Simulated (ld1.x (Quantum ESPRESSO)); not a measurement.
Building the ultrasoft potential for Ag (PBEsol, scalar-relativistic).

Input for ld1.x (Quantum ESPRESSO) 7.5:

```
&input
   title='Ag', zed=47., rel=1, dft='PBESOL', iswitch=3,
   config='[Kr] 4d10 4f-2 5s0.5 5p0.5',
   nld=4, rlderiv=2.30, eminld=-9.0, emaxld=5.0, deld=0.04
 /
 &inputp
   pseudotype=3, tm=.true., lloc=-2, rcloc=1.90,
   nlcc=.true., rcore=0.35,
   which_augfun='PSQ', rmatch_augfun_nc=.true.,
   file_pseudopw='Ag.UPF', file_wfcaegen='ae.wfc', file_wfcncgen='nc.wfc', file_beta='beta', file_chi='chi', file_wfcusgen='us.wfc'
 /
8
4S  1  0   2.00   0.00  0.35  0.45  0.0
5S  2  0   0.50   0.00  0.35  0.45  0.0
4P  2  1   6.00   0.00  1.50  1.85  0.0
5P  3  1   0.50   0.00  1.50  1.85  0.0
4D  3  2  10.00   0.00  1.65  2.10  0.0
4D  3  2   0.00   3.40  1.65  2.10  0.0
4F  4  3  -2.00  -0.10  1.60  2.00  0.0
4F  4  3  -2.00   2.65  1.60  2.00  0.0
 &test
   configts(1)='4s2 4p6 4d10 5s0.5 5p0.5'
 /
```

Command:

```bash
ld1.x < Ag.in > Ag.out
```

Output (shortened: banner, matrices, multipoles, cross overlaps and the repeated all-electron block are left out):

```
[... start of the log left out ...]
       Warning: n=2, l=0 expected 1 nodes, found 2
       Setting wfc to zero for this iteration
       (This warning will only be printed once per wavefunction)

       Zero norm: self consistency problem; state:  4 (l=  0, j=0.0)

     ------------------- End of pseudopotential generation -------------------

     Computing logarithmic derivative in   2.29589
       Zero norm: self consistency problem; state:  1 (l=  0, j=0.0)

       Warning: n=2, l=1 expected 0 nodes, found 1
       Setting wfc to zero for this iteration
       (This warning will only be printed once per wavefunction)

       Zero norm: self consistency problem; state:  2 (l=  1, j=0.0)
       Zero norm: self consistency problem; state:  4 (l=  0, j=0.0)
       Zero norm: self consistency problem; state:  1 (l=  0, j=0.0)

       Warning: n=3, l=2 expected 0 nodes, found 1
       Setting wfc to zero for this iteration
       (This warning will only be printed once per wavefunction)

       Zero norm: self consistency problem; state:  3 (l=  2, j=0.0)
       Zero norm: self consistency problem; state:  4 (l=  0, j=0.0)
       Zero norm: self consistency problem; state:  1 (l=  0, j=0.0)
       Zero norm: self consistency problem; state:  2 (l=  1, j=0.0)
       Zero norm: self consistency problem; state:  3 (l=  2, j=0.0)
       Zero norm: self consistency problem; state:  4 (l=  0, j=0.0)

 %%%%%%%%%%%%%%%%%%%%%%%%%%%%%%%%%%%%%%%%%%%%%%%%%%%%%%%%%%%%%%%%%%%%%%%%%%%%%%
     Error in routine chargeps (1):
     negative rho
 %%%%%%%%%%%%%%%%%%%%%%%%%%%%%%%%%%%%%%%%%%%%%%%%%%%%%%%%%%%%%%%%%%%%%%%%%%%%%%

     stopping ...
```

The run stopped because the pseudo-density turned negative during the self-consistent test, most likely because a state had been found with a wrong node count and its wave set to zero before.

The run took about 1.3 s on one core of a shared server CPU.
